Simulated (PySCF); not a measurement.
C₂H₅O (SMILES C[CH]O), doublet, at a GFN2-xTB geometry; M062X/6-31+G*, IEF-PCM(chloroform) (PySCF).

The PySCF input:
```python
from pyscf import gto, scf, dft, solvent

mol = gto.M(
    atom='''
C     1.19309028   -0.36928823   -0.01550432
C    -0.00932706    0.48045677   -0.15550838
O    -1.20582994   -0.08620026    0.22487613
H    -1.93007401    0.51802160    0.03896304
H    -0.03898534    1.28106100   -0.87783908
H     2.07699739    0.24879310    0.13478836
H     1.06534748   -1.03511733    0.83459159
H     1.37077470   -0.99016743   -0.90343665
''',
    basis='6-31+g*',
    spin=1,
    verbose=4,
)

mf = dft.UKS(mol)
mf.xc = 'm062x'
mf = mf.PCM()
mf.with_solvent.method = 'IEF-PCM'
mf.with_solvent.eps = 4.7113
mf.kernel()
```

Output, abridged:

```
PySCF version 2.14.0

[INPUT] verbose = 4
[INPUT] num. atoms = 8
[INPUT] num. electrons = 25
[INPUT] charge = 0
[INPUT] spin (= nelec alpha-beta = 2S) = 1
[INPUT] symmetry False subgroup None
[INPUT] Mole.unit = angstrom
[INPUT] Symbol           X                Y                Z      unit          X                Y                Z       unit  Magmom
[INPUT]  1 C      1.193090280000  -0.369288230000  -0.015504320000 AA    2.254613871081  -0.697853615725  -0.029298918548 Bohr   0.0
[INPUT]  2 C     -0.009327060000   0.480456770000  -0.155508380000 AA   -0.017625588947   0.907931709993  -0.293868248275 Bohr   0.0
[INPUT]  3 O     -1.205829940000  -0.086200260000   0.224876130000 AA   -2.278688339401  -0.162894883266   0.424954297652 Bohr   0.0
[INPUT]  4 H     -1.930074010000   0.518021600000   0.038963040000 AA   -3.647311279041   0.978918950609   0.073629474580 Bohr   0.0
[INPUT]  5 H     -0.038985340000   1.281061000000  -0.877839080000 AA   -0.073671615473   2.420854438861  -1.658875442640 Bohr   0.0
[INPUT]  6 H      2.076997390000   0.248793100000   0.134788360000 AA    3.924956228536   0.470150820682   0.254713085179 Bohr   0.0
[INPUT]  7 H      1.065347480000  -1.035117330000   0.834591590000 AA    2.013214964696  -1.956088260491   1.577149530965 Bohr   0.0
[INPUT]  8 H      1.370774700000  -0.990167430000  -0.903436650000 AA    2.590388761483  -1.871145260164  -1.707247839395 Bohr   0.0

nuclear repulsion = 74.9130974590597
number of shells = 34
number of NR pGTOs = 113
number of NR cGTOs = 64
basis = 6-31+g*
ecp = {}

******** <class 'pyscf.solvent._attach_solvent.PCMUKS'> ********
method = PCMUKS
initial guess = minao
damping factor = 0
level_shift factor = 0
DIIS = <class 'pyscf.scf.diis.CDIIS'>
diis_start_cycle = 1
diis_space = 8
diis_damp = 0
SCF conv_tol = 1e-09
SCF conv_tol_grad = None
SCF max_cycles = 50
direct_scf = True
direct_scf_tol = 1e-13
number electrons alpha = 13  beta = 12
XC library pyscf.dft.libxc version 7.1.2
    S. Lehtola, C. Steigemann, M. J. T. Oliveira, and M. A. L. Marques,  SoftwareX 7, 1–5 (2018)
XC functionals = m062x
    Y. Zhao and D. G. Truhlar,  Theor. Chem. Acc. 120, 215 (2008)
    Y. Zhao and D. G. Truhlar,  Theor. Chem. Acc. 120, 215 (2008)
radial grids:
    Treutler-Ahlrichs [JCP 102, 346 (1995); DOI:10.1063/1.469408] (M4) radial grids

becke partition: Becke, JCP 88, 2547 (1988); DOI:10.1063/1.454033
pruning grids: <function nwchem_prune>
grids dens level: 3
symmetrized grids: False
atomic radii adjust function: <function treutler_atomic_radii_adjust>
small_rho_cutoff = 0
******** <class 'pyscf.solvent.pcm.PCM'> (In testing) ********

WARN: PCM is an experimental feature. It is still in testing.
Features and APIs may be changed in the future.

lebedev_order = 29 (302 grids per sphere)
eps = 4.7113
frozen = False
Set gradient conv threshold to 3.16228e-05
tot grids = 91360
PCM E_diel = -0.000212939755251954
Solvent Energy = -0.000212939755251954
init E= -154.558774562139

PCM E_diel = -0.00978464228735093
Solvent Energy = -0.00978464228735093
cycle= 1 E= -154.26379582965  delta_E= 0.295  |g|= 0.311  |ddm|= 1.83
PCM E_diel = -0.00490828322077389
Solvent Energy = -0.00490828322077389
cycle= 2 E= -154.262743585033  delta_E= 0.00105  |g|= 0.342  |ddm|= 0.558
PCM E_diel = -0.00648963219389378
Solvent Energy = -0.00648963219389378
cycle= 3 E= -154.305810830295  delta_E= -0.0431  |g|= 0.0358  |ddm|= 0.291
PCM E_diel = -0.00654618397682775
Solvent Energy = -0.00654618397682775
cycle= 4 E= -154.306446320055  delta_E= -0.000635  |g|= 0.0135  |ddm|= 0.0507
PCM E_diel = -0.00648921904462238
Solvent Energy = -0.00648921904462238
cycle= 5 E= -154.306579694349  delta_E= -0.000133  |g|= 0.00467  |ddm|= 0.021
PCM E_diel = -0.00648281650685427
Solvent Energy = -0.00648281650685427
cycle= 6 E= -154.306604302504  delta_E= -2.46e-05  |g|= 0.00135  |ddm|= 0.0144
PCM E_diel = -0.00648403519018877
Solvent Energy = -0.00648403519018877
cycle= 7 E= -154.306607997979  delta_E= -3.7e-06  |g|= 0.000395  |ddm|= 0.0072
PCM E_diel = -0.00648178729313653
Solvent Energy = -0.00648178729313653
cycle= 8 E= -154.306608272921  delta_E= -2.75e-07  |g|= 0.000189  |ddm|= 0.00136
PCM E_diel = -0.00648233007015924
Solvent Energy = -0.00648233007015924
cycle= 9 E= -154.306608313036  delta_E= -4.01e-08  |g|= 6.14e-05  |ddm|= 0.000413
PCM E_diel = -0.00648220250096412
Solvent Energy = -0.00648220250096412
cycle= 10 E= -154.30660831856  delta_E= -5.52e-09  |g|= 1.3e-05  |ddm|= 0.000192
PCM E_diel = -0.00648223658753942
Solvent Energy = -0.00648223658753942
cycle= 11 E= -154.306608318782  delta_E= -2.21e-10  |g|= 3.63e-06  |ddm|= 5.49e-05
PCM E_diel = -0.0064822247611357
Solvent Energy = -0.0064822247611357
Extra cycle  E= -154.306608318793  delta_E= -1.17e-11  |g|= 2.45e-06  |ddm|= 1.29e-05
converged SCF energy = -154.306608318793  <S^2> = 0.7545155  2S+1 = 2.0045104
```
